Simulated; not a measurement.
Computed with an electronic-structure code on PBE0-D4/def2-TZVP structures; ΔE is electronic, products minus reactants. CBS: MP2 limit from def2 TZ/QZ plus the TZ coupled-cluster correction, frozen cores. This one scheme is used for every species. One conformer a species, not always the lowest.

Reaction (hydrogenolysis of a C–O bond): `[SiH3]OCS[SiH3]` + H₂ → `CS[SiH3]` + `O[SiH3]`

```csv
species,MP2/def2-QZVPP energy (Eh)
`[SiH3]OCS[SiH3]`,-1093.84980
H₂,-1.16658
`CS[SiH3]`,-728.42723
`O[SiH3]`,-366.62980
```

Work out ΔE.

ΔE = (-728.42723) + (-366.62980) − (-1093.84980) − (-1.16658) = -0.04065 Eh = -106.7 kJ/mol. CCSD(T)/CBS gives -106.6 kJ/mol.

Largest T1 diagnostic among the species: 0.012.

The D4 term adds +14.5 kJ/mol with B3LYP and +8.4 kJ/mol with PBE0; it sums over pairs of atoms, weighted by their polarisabilities, and B3LYP, whose exchange is more repulsive, gets the larger term. From PBE to PBE0 (25 % exact exchange), in def2-TZVPP and without D4, ΔE moves by −5.9 kJ/mol.

B3LYP here is the variant with VWN-RPA as its local correlation; programs differ in this.

Wall-clock times of runs on species here (2 to 13 atoms): CCSD(T)/def2-QZVPP single point, 0.15 s on 2 threads; PBE0-D4/def2-TZVP vibrational analysis (4 runs), 0.15 s to 2.4 min each on 2 to 4 threads. The processor was Arm Neoverse V2 (where recorded). Some hosts were shared with other jobs. The program was a development build.
